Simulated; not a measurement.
Species: Xe. Configuration: [Kr] 4d10 5s1.75 5p6 5d0.25 (fractional occupations, a model configuration).

All-electron calculation, Dirac Kohn-Sham, PBE, spin-unpolarised, spherical densities, finite nucleus; open shells fill j = l - 1/2 first; Fermi nuclear charge, rms radius 4.7859 fm. Program: a radial shooting solver on a logarithmic mesh with Libxc functionals.

Energy parts (eV):
part                       energy
total                 -202719.813
kinetic                215352.668
electron-nucleus      -492796.636
Hartree                 79816.108
exchange-correlation    -5091.953

Orbitals (lengths in bohr, moments of r in powers of bohr; r(max) is where P^2 peaks):
| orbital | occ. | eigenvalue (eV) | r(max) | <r> | <r^4> | <1/r> | small-component weight |
|---|---|---|---|---|---|---|---|
| 1s1/2 | 2 | -34346.61 | 0.01715 | 0.02666 | 2.435e-06 | 58.11 | 3.96e-02 |
| 2s1/2 | 2 | -5345.546 | 0.09710 | 0.1142 | 0.0004112 | 13.59 | 8.50e-03 |
| 2p1/2 | 2 | -5022.438 | 0.07439 | 0.09621 | 0.0002618 | 13.57 | 8.53e-03 |
| 2p3/2 | 4 | -4697.810 | 0.07927 | 0.1020 | 0.0003164 | 12.47 | 8.08e-03 |
| 3s1/2 | 2 | -1095.305 | 0.2791 | 0.3061 | 0.01748 | 4.859 | 2.54e-03 |
| 3p1/2 | 2 | -960.9838 | 0.2656 | 0.2962 | 0.01659 | 4.770 | 2.48e-03 |
| 3p3/2 | 4 | -899.3255 | 0.2764 | 0.3078 | 0.01919 | 4.499 | 2.36e-03 |
| 3d3/2 | 4 | -662.9597 | 0.2242 | 0.2787 | 0.01543 | 4.355 | 2.24e-03 |
| 3d5/2 | 6 | -649.9294 | 0.2272 | 0.2824 | 0.01615 | 4.286 | 2.20e-03 |
| 4s1/2 | 2 | -199.5999 | 0.6615 | 0.7167 | 0.4942 | 1.967 | 7.38e-04 |
| 4p1/2 | 2 | -152.0466 | 0.6773 | 0.7458 | 0.6086 | 1.858 | 6.75e-04 |
| 4p3/2 | 4 | -139.7520 | 0.7014 | 0.7736 | 0.7049 | 1.770 | 6.36e-04 |
| 4d3/2 | 4 | -62.8429 | 0.7437 | 0.8702 | 1.325 | 1.527 | 4.94e-04 |
| 4d5/2 | 6 | -60.8567 | 0.7521 | 0.8811 | 1.394 | 1.505 | 4.84e-04 |
| 5s1/2 | 1.75 | -21.7722 | 1.622 | 1.851 | 23.01 | 0.7093 | 1.33e-04 |
| 5p1/2 | 2 | -10.9982 | 1.844 | 2.197 | 50.78 | 0.5925 | 9.36e-05 |
| 5p3/2 | 4 | -9.7201 | 1.926 | 2.308 | 62.46 | 0.5612 | 8.49e-05 |
| 5d3/2 | 0.25 | -0.2751 | 22.34 | 21.94 | 395900 | 0.05294 | 4.60e-07 |

The highest occupied level is 5d3/2 at -0.275 eV. Summed over all electrons, <r^2> = 191.4 bohr^2, which gives a Langevin (diamagnetic) susceptibility term of -152 x 10^-6 cm^3/mol.

Empty levels of this run are not shown, since the potential may be unsettled where no density lies.

Time and hardware: the calculation behind this took 1.6 s of wall time on one thread (processor not recorded).
